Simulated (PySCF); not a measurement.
Two-component Hartree-Fock for Po⁵¹⁺ (polonium, charge +51)

Start: [Ar] 3d10 4s2 4p3; 4p1/2 filled at m_j = -1/2, +1/2; 4p3/2 filled at m_j = +3/2. Calculated with PySCF 2.14 in an uncontracted even-tempered set (16 s from 7.7 bohr⁻², ratio 2.8; 14 p from 10 bohr⁻², ratio 2.8; 8 d from 18 bohr⁻², ratio 2.8; 4 f from 43 bohr⁻², ratio 3): generalised Hartree-Fock with the X2C-1e Hamiltonian and a Gaussian nucleus; one run each with spin-orbit coupling (SO) switched off, then screened by Boettger's factors.

| spinor shell | electrons | ε, spin-free (eV) | ε, screened SO (eV) | weight of nominal j (screened SO) | rms radius, screened SO (bohr) |
| --- | --- | --- | --- | --- | --- |
| 1s1/2 | 2 | -96437.1 | -96385.6 | 1.000 | 0.0175 |
| 2s1/2 | 2 | -19822.9 | -19803.9 | 1.000 | 0.0705 |
| 2p1/2 | 2 | -17341.5 | -19128.7 | 1.000 | 0.0595 |
| 2p3/2 | 4 | -17341.5 | -16656.8 | 1.000 | 0.0680 |
| 3s1/2 | 2 | -6839.6 | -6831.0 | 1.000 | 0.178 |
| 3p1/2 | 2 | -6115.8 | -6536.8 | 1.000 | 0.169 |
| 3p3/2 | 4 | -6115.8 | -5946.5 | 1.000 | 0.185 |
| 3d3/2 | 4 | -5414.8 | -5484.1 | 1.000 | 0.161 |
| 3d5/2 | 6 | -5414.8 | -5358.9 | 1.000 | 0.165 |
| 4s1/2 | 2 | -3236.7 | -3233.6 | 1.000 | 0.372 |
| 4p1/2 | 2 | -2994.2 | -3118.3 | 1.000 | 0.361 |
| 4p3/2 | 1 | -2994.2 | -2932.0 | 1.000 | 0.380 |

```
   quantity     spin-free   screened SO
E (hartree)  -20227.67869  -20278.03617
        M_J           3/2           3/2
       ⟨J²⟩         3.750         3.750
       ⟨L²⟩         0.000         2.652
       ⟨S²⟩         3.750         1.558
```

Each row is a mean over spinors that exchange with the open shell spreads.

Breit and QED terms are absent; they matter most for the inner s and p1/2 levels.

Densities and radii are taken from the X2C orbitals without a picture-change correction, which distorts them close to the nucleus.

Without spin-orbit coupling the j labels of p, d and f shells carry no meaning; the spin-free column gives the mean over the occupied spinors of each nl shell.

Run times: of two timed runs behind this, the shorter took 5.4 s of wall time and the longer 12 s, on one thread of Intel Xeon Platinum 8488C. The hosts were shared, so the times are rough. Work shared with other runs, such as the integrals, isn't counted.
